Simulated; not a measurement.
A short molecular-dynamics run on [RuCp(C6H5OH)]+ (C₁₁H₁₁ORu⁺).

```yaml
crystal:
  periodic: [false, false, false]
  atoms:
    - {symbol: Ru, position_ang: [0.092030, 0.128186, 0.165474]}
    - {symbol: C, position_ang: [0.673573, 1.191870, 1.978426]}
    - {symbol: C, position_ang: [1.279764, -0.115487, 1.980898]}
    - {symbol: C, position_ang: [0.223198, -1.095582, 1.984699]}
    - {symbol: C, position_ang: [-1.031695, -0.396203, 1.980173]}
    - {symbol: C, position_ang: [-0.756690, 1.018206, 1.974494]}
    - {symbol: H, position_ang: [1.207649, 2.150540, 1.989149]}
    - {symbol: H, position_ang: [2.356288, -0.328329, 1.992253]}
    - {symbol: H, position_ang: [0.354265, -2.185229, 1.987841]}
    - {symbol: H, position_ang: [-2.027149, -0.858290, 1.984717]}
    - {symbol: H, position_ang: [-1.504455, 1.821296, 1.982187]}
    - {symbol: C, position_ang: [-0.554503, -1.170821, -1.618466]}
    - {symbol: O, position_ang: [-1.102796, -2.391569, -1.675024]}
    - {symbol: C, position_ang: [0.872666, -1.097020, -1.518361]}
    - {symbol: C, position_ang: [1.530750, 0.170239, -1.501920]}
    - {symbol: C, position_ang: [0.768362, 1.378843, -1.522784]}
    - {symbol: C, position_ang: [-0.658384, 1.312051, -1.533031]}
    - {symbol: C, position_ang: [-1.316594, 0.042124, -1.550608]}
    - {symbol: H, position_ang: [-2.078269, -2.333413, -1.713191]}
    - {symbol: H, position_ang: [1.443776, -2.035069, -1.467559]}
    - {symbol: H, position_ang: [2.626982, 0.211386, -1.427410]}
    - {symbol: H, position_ang: [1.274413, 2.352671, -1.461637]}
    - {symbol: H, position_ang: [-1.256553, 2.233433, -1.486300]}
    - {symbol: H, position_ang: [-2.416617, -0.003835, -1.524022]}
basis:
  gaussian: {orbitals: def2-SVP}
total_charge: 1
hamiltonian: {xc: {name: revPBE}}
md: {timestep: 1 fs, n_steps: 12, ensemble: nvt_langevin, temperature: 1000, initial_velocities: maxwell_boltzmann, friction: 0.01, seed: 819}
scf: {omitted_lower_state_checks: [starts]}
```

```sh
$ dft run in.yaml --threads 4 --pin off --events-out ev --progress --plain --max-ram 9574MiB
```

```
step  time (fs)  potential energy (eV)  kinetic (eV)  T (K)
   0        0.0            -16199.8067        2.9730    958
   1        1.0            -16199.4479        2.6563    856
   2        2.0            -16198.8505        1.9907    642
   3        3.0            -16198.8399        1.9407    626
   4        4.0            -16198.9525        1.9941    643
   5        5.0            -16198.6839        1.8611    600
   6        6.0            -16198.2110        1.3943    449
   7        7.0            -16197.8607        1.1322    365
   8        8.0            -16197.8304        1.1737    378
   9        9.0            -16198.1000        1.5126    488
  10       10.0            -16198.3236        1.9543    630
  11       11.0            -16198.2835        1.8315    590
  12       12.0            -16198.0545        1.7032    549
```

Velocities are drawn at the set temperature; a run this short doesn't reach equilibrium. Under Langevin dynamics the printed temperature counts 3N degrees of freedom, so it starts below the set value.

In the def2 sets Ru takes a core potential; there is no spin–orbit coupling.

Frames (Å, forces in eV/Å):

```xyz
24
time=0.0 fs
Ru    0.092    0.128    0.165   -0.010   -0.008    0.006
C     0.674    1.192    1.978    0.097    0.174    0.082
C     1.280   -0.115    1.981    0.194   -0.039    0.084
C     0.223   -1.096    1.985    0.025   -0.200    0.078
C    -1.032   -0.396    1.980   -0.177   -0.078    0.084
C    -0.757    1.018    1.974   -0.133    0.149    0.077
H     1.208    2.151    1.989    0.005    0.013    0.011
H     2.356   -0.328    1.992    0.012   -0.002    0.012
H     0.354   -2.185    1.988    0.003   -0.013    0.009
H    -2.027   -0.858    1.985   -0.011   -0.007    0.011
H    -1.504    1.821    1.982   -0.011    0.010    0.010
C    -0.555   -1.171   -1.618   -0.007    0.035   -0.056
O    -1.103   -2.392   -1.675   -0.147   -0.259   -0.034
C     0.873   -1.097   -1.518    0.131   -0.168   -0.058
C     1.531    0.170   -1.502    0.211    0.014   -0.068
C     0.768    1.379   -1.523    0.099    0.185   -0.073
C    -0.658    1.312   -1.533   -0.107    0.177   -0.071
C    -1.317    0.042   -1.551   -0.205    0.009   -0.068
H    -2.078   -2.333   -1.713    0.013   -0.021   -0.003
H     1.444   -2.035   -1.468    0.013   -0.004   -0.006
H     2.627    0.211   -1.427    0.016    0.000   -0.007
H     1.274    2.353   -1.462    0.008    0.014   -0.007
H    -1.257    2.233   -1.486   -0.008    0.014   -0.007
H    -2.417   -0.004   -1.524   -0.011    0.006   -0.006
24
time=1.0 fs
Ru    0.097    0.125    0.165   -0.210    0.007    0.084
C     0.672    1.188    1.976   -0.199   -0.742    0.051
C     1.285   -0.121    1.971   -3.798    0.797    0.127
C     0.226   -1.096    1.986   -0.713    0.058    0.078
C    -1.047   -0.392    1.993    0.280   -0.205   -0.171
C    -0.756    1.009    1.974   -0.311    0.843    0.339
H     1.196    2.124    1.991    0.424    0.819    0.020
H     2.272   -0.330    2.006    3.870   -0.757    0.079
H     0.342   -2.180    1.998    0.087   -0.273   -0.019
H    -2.077   -0.783    1.962    0.244   -0.273    0.108
H    -1.505    1.825    2.032    0.237   -0.263   -0.152
C    -0.563   -1.167   -1.621    0.117   -0.172   -0.021
O    -1.108   -2.397   -1.681    2.797    0.042    0.098
C     0.860   -1.093   -1.517    1.003   -0.336   -0.160
C     1.527    0.182   -1.513    0.907   -0.445    0.217
C     0.775    1.378   -1.507    0.038    1.558   -0.252
C    -0.657    1.312   -1.525   -0.097    1.110   -0.134
C    -1.314    0.056   -1.550   -1.235   -0.535   -0.100
H    -2.027   -2.310   -1.718   -3.113    0.035   -0.134
H     1.459   -2.036   -1.492   -0.373    0.433    0.031
H     2.637    0.267   -1.410   -0.541   -0.305   -0.154
H     1.295    2.384   -1.462   -0.477   -0.911    0.003
H    -1.261    2.253   -1.511    0.307   -0.489    0.079
H    -2.440    0.020   -1.528    0.755    0.003   -0.017
24
time=2.0 fs
Ru    0.101    0.123    0.165   -0.413    0.023    0.132
C     0.672    1.183    1.973   -0.354   -1.158    0.042
C     1.288   -0.126    1.962   -6.814    1.468    0.021
C     0.227   -1.096    1.985   -1.333    0.122    0.085
C    -1.063   -0.389    2.006    0.626   -0.273   -0.432
C    -0.755    1.000    1.974   -0.392    1.416    0.595
H     1.192    2.108    1.993    0.634    1.234    0.028
H     2.224   -0.335    2.022    6.847   -1.415    0.295
H     0.329   -2.177    2.007    0.158   -0.426   -0.042
H    -2.121   -0.708    1.943    0.470   -0.542    0.204
H    -1.503    1.824    2.079    0.402   -0.422   -0.320
C    -0.571   -1.162   -1.622    0.177   -0.316   -0.013
O    -1.112   -2.403   -1.686    4.167    0.284    0.177
C     0.847   -1.089   -1.517    1.653   -0.217   -0.274
C     1.526    0.194   -1.524    1.237   -0.894    0.460
C     0.782    1.379   -1.492   -0.156    2.491   -0.413
C    -0.656    1.313   -1.518    0.026    1.898   -0.225
C    -1.314    0.070   -1.551   -1.906   -1.052   -0.137
H    -2.009   -2.292   -1.724   -4.619    0.113   -0.207
H     1.466   -2.029   -1.518   -0.574    0.584    0.094
H     2.641    0.316   -1.393   -0.809   -0.580   -0.285
H     1.313    2.406   -1.460   -0.787   -1.458    0.037
H    -1.261    2.271   -1.533    0.516   -0.860    0.186
H    -2.459    0.045   -1.535    1.242   -0.019   -0.008
24
time=4.0 fs
Ru    0.111    0.117    0.165   -0.861    0.083    0.097
C     0.670    1.169    1.964    0.368    0.305    0.136
C     1.280   -0.132    1.942   -0.961    0.211    0.671
C     0.228   -1.094    1.984   -2.240   -0.463    0.127
C    -1.086   -0.385    2.030    0.546   -0.359   -0.900
C    -0.753    0.985    1.974   -0.368    2.167    0.962
H     1.215    2.118    2.005   -0.033    0.148   -0.029
H     2.307   -0.364    2.063    1.467   -0.237   -0.086
H     0.317   -2.177    2.033    0.213   -0.378   -0.098
H    -2.193   -0.582    1.917    1.148   -0.954    0.391
H    -1.488    1.814    2.145    0.415   -0.434   -0.553
C    -0.586   -1.153   -1.623   -0.164   -0.365   -0.062
O    -1.113   -2.411   -1.695   -0.904    1.297   -0.027
C     0.825   -1.087   -1.518    2.413    0.789   -0.470
C     1.531    0.215   -1.543    0.436   -1.601    0.773
C     0.793    1.387   -1.464   -0.833    2.562   -0.722
C    -0.657    1.321   -1.502    0.581    2.578   -0.413
C    -1.321    0.100   -1.553   -2.047   -1.864   -0.219
H    -2.095   -2.284   -1.740    0.448   -0.481    0.017
H     1.471   -1.992   -1.570   -0.525    0.129    0.215
H     2.618    0.380   -1.367   -0.238   -0.864   -0.401
H     1.326    2.400   -1.453   -0.727   -1.149    0.154
H    -1.253    2.288   -1.572    0.551   -0.941    0.402
H    -2.469    0.109   -1.555    1.317   -0.178    0.036
24
time=5.0 fs
Ru    0.116    0.114    0.165   -1.107    0.131    0.052
C     0.669    1.161    1.961    0.817    1.410    0.208
C     1.273   -0.133    1.932    2.325   -0.560    1.167
C     0.227   -1.092    1.983   -2.505   -0.772    0.144
C    -1.096   -0.383    2.038    0.703   -0.379   -1.060
C    -0.752    0.980    1.974   -0.039    2.043    1.013
H     1.234    2.130    2.015   -0.502   -0.617   -0.089
H     2.392   -0.377    2.079   -1.560    0.380   -0.449
H     0.317   -2.176    2.044    0.207   -0.327   -0.126
H    -2.211   -0.531    1.906    1.178   -1.176    0.451
H    -1.476    1.794    2.165    0.098   -0.013   -0.555
C    -0.594   -1.149   -1.623   -0.365   -0.289   -0.082
O    -1.113   -2.413   -1.698   -2.601    1.548   -0.120
C     0.818   -1.085   -1.520    2.412    1.439   -0.551
C     1.534    0.222   -1.550   -0.475   -1.670    0.831
C     0.795    1.394   -1.451   -1.271    1.637   -0.832
C    -0.657    1.328   -1.495    0.926    2.380   -0.462
C    -1.327    0.115   -1.554   -1.464   -2.179   -0.246
H    -2.145   -2.293   -1.751    2.211   -0.588    0.118
H     1.470   -1.963   -1.600   -0.305   -0.370    0.253
H     2.597    0.398   -1.357    0.430   -0.882   -0.369
H     1.318    2.376   -1.439   -0.319   -0.293    0.188
H    -1.248    2.280   -1.585    0.375   -0.574    0.467
H    -2.456    0.145   -1.562    0.834   -0.279    0.049
24
time=6.0 fs
Ru    0.121    0.111    0.165   -1.350    0.219   -0.005
C     0.670    1.153    1.961    1.017    2.259    0.273
C     1.269   -0.133    1.924    3.911   -0.996    1.461
C     0.223   -1.092    1.982   -2.546   -1.097    0.165
C    -1.105   -0.381    2.045    1.035   -0.305   -1.164
C    -0.752    0.977    1.974    0.495    1.548    0.980
H     1.244    2.141    2.028   -0.790   -1.138   -0.157
H     2.463   -0.382    2.086   -3.021    0.610   -0.624
H     0.321   -2.178    2.053    0.164   -0.193   -0.156
H    -2.220   -0.489    1.899    1.007   -1.380    0.470
H    -1.463    1.767    2.177   -0.393    0.640   -0.474
C    -0.601   -1.145   -1.624   -0.430   -0.199   -0.086
O    -1.114   -2.415   -1.701   -3.227    1.654   -0.189
C     0.813   -1.082   -1.522    2.132    2.041   -0.602
C     1.537    0.228   -1.557   -1.348   -1.596    0.877
C     0.796    1.403   -1.438   -1.707    0.299   -0.932
C    -0.657    1.338   -1.490    1.315    1.754   -0.477
C    -1.333    0.128   -1.556   -0.622   -2.379   -0.262
H    -2.172   -2.307   -1.766    2.906   -0.552    0.196
H     1.465   -1.937   -1.628    0.007   -0.916    0.250
H     2.582    0.406   -1.350    1.014   -0.844   -0.315
H     1.309    2.349   -1.420    0.247    0.851    0.216
H    -1.243    2.264   -1.599    0.048    0.070    0.500
H    -2.438    0.179   -1.571    0.135   -0.350    0.057
24
time=8.0 fs
Ru    0.130    0.104    0.166   -1.776    0.449   -0.124
C     0.675    1.145    1.966    0.930    2.289    0.238
C     1.270   -0.140    1.912    4.211   -1.162    1.653
C     0.211   -1.094    1.977   -2.188   -1.784    0.247
C    -1.122   -0.376    2.055    1.926   -0.369   -1.252
C    -0.751    0.973    1.972    1.297    0.971    0.930
H     1.253    2.128    2.045   -0.793   -1.073   -0.194
H     2.505   -0.381    2.076   -3.554    0.592   -0.636
H     0.336   -2.199    2.059   -0.049    0.490   -0.223
H    -2.219   -0.441    1.902    0.369   -1.616    0.416
H    -1.451    1.735    2.184   -1.031    1.496   -0.329
C    -0.615   -1.139   -1.626   -0.460    0.100   -0.078
O    -1.123   -2.416   -1.708   -1.729    1.541   -0.156
C     0.809   -1.071   -1.528    1.531    2.473   -0.700
C     1.542    0.239   -1.571   -1.768   -1.291    1.148
C     0.791    1.425   -1.417   -1.955   -1.937   -1.100
C    -0.654    1.362   -1.481    1.482    0.243   -0.486
C    -1.347    0.150   -1.560    1.187   -2.451   -0.237
H    -2.137   -2.360   -1.803    1.626   -0.175    0.200
H     1.443   -1.917   -1.664    0.372   -1.378    0.217
H     2.588    0.403   -1.344    0.862   -0.794   -0.386
H     1.305    2.318   -1.369    1.131    2.596    0.284
H    -1.240    2.246   -1.627   -0.498    1.145    0.515
H    -2.416    0.225   -1.590   -1.124   -0.354    0.053
24
time=9.0 fs
Ru    0.134    0.100    0.167   -1.924    0.554   -0.148
C     0.678    1.144    1.967    0.622    1.392    0.161
C     1.277   -0.146    1.907    3.291   -0.983    1.626
C     0.203   -1.099    1.974   -1.828   -1.679    0.273
C    -1.126   -0.373    2.059    2.253   -0.565   -1.267
C    -0.749    0.970    1.973    1.139    1.408    1.021
H     1.250    2.101    2.048   -0.458   -0.418   -0.163
H     2.474   -0.374    2.059   -3.034    0.438   -0.537
H     0.343   -2.207    2.058   -0.160    0.616   -0.236
H    -2.216   -0.437    1.905    0.104   -1.632    0.383
H    -1.457    1.741    2.177   -0.742    1.206   -0.397
C    -0.621   -1.136   -1.627   -0.481    0.273   -0.060
O    -1.130   -2.415   -1.711    0.660    1.456    0.069
C     0.807   -1.062   -1.528    1.485    2.023   -0.859
C     1.542    0.246   -1.577   -1.291   -1.097    1.340
C     0.786    1.435   -1.407   -1.062   -1.332   -1.068
C    -0.652    1.375   -1.476    0.883    0.212   -0.558
C    -1.353    0.159   -1.561    1.441   -2.372   -0.226
H    -2.090   -2.389   -1.823   -0.612    0.034   -0.004
H     1.432   -1.923   -1.684    0.233   -1.067    0.273
H     2.611    0.393   -1.354    0.177   -0.769   -0.497
H     1.316    2.340   -1.336    0.666    1.790    0.220
H    -1.253    2.259   -1.632   -0.244    0.859    0.598
H    -2.421    0.239   -1.595   -1.116   -0.349    0.058
24
time=10.0 fs
Ru    0.137    0.097    0.168   -2.025    0.638   -0.134
C     0.681    1.144    1.969    0.158    0.058    0.050
C     1.287   -0.154    1.904    1.257   -0.610    1.450
C     0.194   -1.108    1.972   -1.342   -1.025    0.280
C    -1.130   -0.370    2.064    2.354   -0.777   -1.314
C    -0.746    0.969    1.973    0.567    2.084    1.151
H     1.237    2.069    2.051    0.135    0.612   -0.099
H     2.413   -0.361    2.031   -1.582    0.099   -0.313
H     0.353   -2.203    2.060   -0.247    0.321   -0.230
H    -2.216   -0.446    1.907    0.069   -1.560    0.380
H    -1.470    1.759    2.162   -0.147    0.559   -0.508
C    -0.628   -1.134   -1.628   -0.448    0.462   -0.053
O    -1.138   -2.413   -1.715    3.478    1.455    0.466
C     0.808   -1.050   -1.528    1.510    1.071   -1.113
C     1.539    0.251   -1.583   -0.609   -0.886    1.507
C     0.780    1.445   -1.398    0.125   -0.197   -0.930
C    -0.649    1.388   -1.471    0.030    0.329   -0.637
C    -1.359    0.165   -1.562    1.220   -2.183   -0.217
H    -2.051   -2.423   -1.843   -3.240    0.138   -0.367
H     1.423   -1.941   -1.702   -0.122   -0.362    0.398
H     2.637    0.375   -1.372   -0.588   -0.693   -0.586
H     1.328    2.381   -1.297   -0.065    0.460    0.053
H    -1.270    2.280   -1.630    0.148    0.355    0.696
H    -2.440    0.247   -1.594   -0.636   -0.348    0.070
24
time=12.0 fs
Ru    0.145    0.089    0.169   -2.228    0.808   -0.040
C     0.685    1.141    1.972   -0.371   -2.087   -0.107
C     1.309   -0.167    1.903   -6.374    0.648    0.844
C     0.172   -1.127    1.968   -0.319    0.925    0.254
C    -1.137   -0.370    2.076    2.201   -1.034   -1.487
C    -0.737    0.969    1.972   -0.863    2.970    1.278
H     1.218    2.029    2.046    1.088    2.247    0.013
H     2.283   -0.348    1.961    4.776   -1.140    0.281
H     0.374   -2.181    2.066   -0.321   -0.883   -0.157
H    -2.226   -0.506    1.910    0.468   -1.181    0.438
H    -1.502    1.806    2.124    1.015   -0.716   -0.612
C    -0.644   -1.124   -1.628   -0.151    0.518   -0.098
O    -1.149   -2.407   -1.721    2.669    1.454    0.472
C     0.814   -1.024   -1.530    1.076   -0.952   -1.589
C     1.532    0.259   -1.593    0.116   -0.474    1.588
C     0.770    1.467   -1.381    1.770    1.081   -0.639
C    -0.643    1.412   -1.469   -1.257    0.256   -0.568
C    -1.366    0.173   -1.562    0.036   -1.490   -0.262
H    -2.068   -2.488   -1.902   -2.027    0.339   -0.277
H     1.404   -1.985   -1.737   -0.669    1.034    0.655
H     2.661    0.313   -1.420   -1.182   -0.299   -0.539
H     1.330    2.465   -1.225   -0.880   -1.323   -0.311
H    -1.281    2.329   -1.605    0.582   -0.361    0.730
H    -2.492    0.250   -1.600    0.845   -0.339    0.132
```

It took 62 s on 4 threads of Intel Xeon Platinum 8488C on a shared host.
